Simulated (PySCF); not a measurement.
C6H10N (charge +1).
Bonds: C1–C2 (double), C2–C3, C2–C4, C4–N5, N5–C6 (triple), C6–C7. Hydrogens: H8, H9 on C1; H10, H11, H12 on C3; H13, H14 on C4; H15, H16, H17 on C7.

Computed geometry: GFN2-xTB, gas phase.

(1) Give the optimised bond lengths and angles.

## Answers

(1) 
| bond | length (bohr) |
| --- | --- |
| C1=C2 | 2.497 |
| C2–C3 | 2.821 |
| C2–C4 | 2.882 |
| C4–N5 | 2.617 |
| N5≡C6 | 2.175 |
| C6–C7 | 2.652 |
| C1–H8 | 2.034 |
| C1–H9 | 2.032 |
| C3–H10, C3–H11, C3–H12 | 2.056 |
| C4–H13, C4–H14 | 2.068 |
| C7–H15, C7–H16, C7–H17 | 2.065 |

Bonds in one row agree within 0.02 bohr and their mean is given. A selection of angles:
| angle | degrees |
| --- | --- |
| C2–C1–H8 | 122.8 |
| C2–C1–H9 | 121.1 |
| H8–C1–H9 | 116.1 |
| C1–C2–C3 | 125.0 |
| C1–C2–C4 | 120.2 |
| C3–C2–C4 | 114.8 |
| C2–C3–H10 | 111.3 |
| C2–C3–H11 | 110.3 |
| H10–C3–H11 | 107.8 |
| H10–C3–H12 | 108.6 |
| C2–C4–N5 | 110.0 |
| C2–C4–H13 | 110.7 |
| N5–C4–H13 | 107.9 |
| H13–C4–H14 | 109.3 |
| C4–N5–C6 | 173.3 |
| N5–C6–C7 | 178.2 |
| C6–C7–H15 | 109.9 |
| H15–C7–H16 | 109.0 |

Torsions: C1–C2–C4–N5 100° (anticlinal). The mirror-image conformer, all signs reversed, is as good.

The 4 C–C bonds span 1.322 Å (C1=C2, drawn double) to 1.525 Å (C2–C4, drawn single), a spread of 0.203 Å. C1 (terminal =CH2 carbon) is planar (angles 122.8°, 121.1° and 116.1°, sum 360.0°, 0.01 Å off the plane of its three neighbours). Of the pairs four or more bonds apart, H8···H14 is among the closest relative to their van der Waals radii: 2.41 Å, 100 % of the sum of Bondi's values. The C–N distances run from 1.151 Å (N5≡C6, drawn triple) to 1.385 Å (C4–N5, drawn single), a spread of 0.234 Å. C2 (fully substituted alkene carbon) is planar (angles 125.0°, 120.2° and 114.8°, sum 360.0°, 0.00 Å off the plane of its three neighbours).

Point group: C1 (no symmetry element, even within 0.4 Å). No frequency check.

The B3LYP/pcJ-1 indirect spin-spin coupling run behind this (17 atoms in its input) took 82 s of wall time on one thread (processor not recorded).
